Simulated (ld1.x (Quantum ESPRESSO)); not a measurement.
# Configuration tests for B (PAW)

B, PAW, made with ld1.x (Quantum ESPRESSO) 7.5 (PBEsol, scalar-relativistic). Core [He], reference 2s2 2p1. Waves: 2s (bound): rcut 1.45, rcutus 1.70 bohr; 2s channel at -0.2 Ry: rcut 1.45, rcutus 1.70 bohr; 2p (bound): rcut 3.50, rcutus 4.05 bohr; 2p channel at 4.2 Ry: rcut 3.50, rcutus 4.05 bohr; 3d channel at 0.45 Ry: rcut 2.65, rcutus 3.40 bohr; 3d channel at 0.85 Ry: rcut 2.65, rcutus 3.40 bohr. Local part: all-electron potential smoothed inside 1.55 bohr (lloc = -1). Core correction: a·sin(br)/r model core, default radius (ld1.x builds one for every PAW set, though the input has nlcc=.false.). Augmentation charge: PSQ, radius 1.55 bohr.

Energies are relative to the spin-unpolarised reference configuration 2s2 2p1; without spin polarisation the order of configurations can differ from experiment. Not all tests gave a result: test run stopped at test 4 of 7 (negative rho).

```tsv
valence configuration	charge	ΔE all-electron (eV)	error AE − PS (meV)
2s2 2p0	+1	8.139	-0.3
2s1 2p0	+2	33.401	-7.0
2s2 2p0.5	+0.5	2.855	-3764
```

Levels in the configuration 2s2 2p0.5:

```csv
level,all-electron (eV),pseudo (eV)
2s,-14.027,-16.930
2p,-8.009,-2.497
```

These tests converged, but a pseudo level misses the all-electron one widely, so the file describes the atom poorly there or has found another state: 2s1 2p0: empty 2p by 13.3 eV; 2s2 2p0.5: 2p by 5.5 eV. ld1.x printed “convergence not achieved” for 2 of the counted tests; their residual had stalled under 1e-8, short of the target of 1e-14.

The calculation behind this took 3.2 s of wall time on one thread (processor not recorded).
